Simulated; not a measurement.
Results of a calculation; reference values are marked as such.
Neutral berkelium, configuration [Rn] 5f6.5 7s2 7p2.5 (fractional occupations, a model configuration).

Level of theory: Dirac Kohn-Sham, BLYP, spin-unpolarised, spherical densities, point nucleus; open shells are shared between the two j in proportion to 2j + 1 (a radial shooting solver on a logarithmic mesh with Libxc functionals).

Energy parts (eV):
| part | energy |
|---|---|
| total | -877013.87 |
| kinetic | 1112401.93 |
| electron-nucleus | -2297629.03 |
| Hartree | 322624.21 |
| exchange-correlation | -14410.98 |

Orbitals (lengths in bohr, moments of r in powers of bohr; r(max) is where P^2 peaks):
| orbital | occ. | eigenvalue (eV) | r(max) | small-component weight |
|---|---|---|---|---|
| 1s1/2 | 2 | -132039.6 | 0.007332 | 1.45e-01 |
| 2s1/2 | 2 | -25182.10 | 0.04463 | 3.45e-02 |
| 2p1/2 | 2 | -24312.37 | 0.03136 | 3.46e-02 |
| 2p3/2 | 4 | -19308.84 | 0.04098 | 2.86e-02 |
| 3s1/2 | 2 | -6477.328 | 0.1264 | 1.19e-02 |
| 3p1/2 | 2 | -6084.109 | 0.1167 | 1.19e-02 |
| 3p3/2 | 4 | -4915.042 | 0.1356 | 1.01e-02 |
| 3d3/2 | 4 | -4309.896 | 0.1038 | 9.99e-03 |
| 3d5/2 | 6 | -4080.557 | 0.1088 | 9.56e-03 |
| 4s1/2 | 2 | -1714.668 | 0.2806 | 4.42e-03 |
| 4p1/2 | 2 | -1535.208 | 0.2761 | 4.31e-03 |
| 4p3/2 | 4 | -1222.251 | 0.3123 | 3.62e-03 |
| 4d3/2 | 4 | -942.1015 | 0.2992 | 3.41e-03 |
| 4d5/2 | 6 | -885.7543 | 0.3094 | 3.25e-03 |
| 4f5/2 | 6 | -516.7828 | 0.2598 | 2.91e-03 |
| 4f7/2 | 8 | -501.4483 | 0.2642 | 2.84e-03 |
| 5s1/2 | 2 | -404.2262 | 0.5747 | 1.50e-03 |
| 5p1/2 | 2 | -331.8222 | 0.5883 | 1.40e-03 |
| 5p3/2 | 4 | -252.7022 | 0.6610 | 1.15e-03 |
| 5d3/2 | 4 | -147.3776 | 0.7038 | 9.43e-04 |
| 5d5/2 | 6 | -135.5131 | 0.7267 | 8.89e-04 |
| 5f5/2 | 2.78571 | -21.1789 | 0.8717 | 4.89e-04 |
| 5f7/2 | 3.71429 | -19.4662 | 0.8880 | 4.69e-04 |
| 6s1/2 | 2 | -69.7444 | 1.197 | 3.87e-04 |
| 6p1/2 | 2 | -47.4836 | 1.291 | 3.18e-04 |
| 6p3/2 | 4 | -33.4495 | 1.479 | 2.39e-04 |
| 7s1/2 | 2 | -8.4581 | 2.836 | 6.43e-05 |
| 7p1/2 | 0.833333 | -4.0826 | 3.394 | 4.08e-05 |
| 7p3/2 | 1.66667 | -2.6412 | 4.010 | 2.85e-05 |

The highest occupied level is 7p3/2 at -2.641 eV. Summed over all electrons, <r^2> = 125.9 bohr^2, which gives a Langevin (diamagnetic) susceptibility term of -99.7 x 10^-6 cm^3/mol.

Timing: the calculation behind this needed 0.18 s of wall time on one thread (processor not recorded).
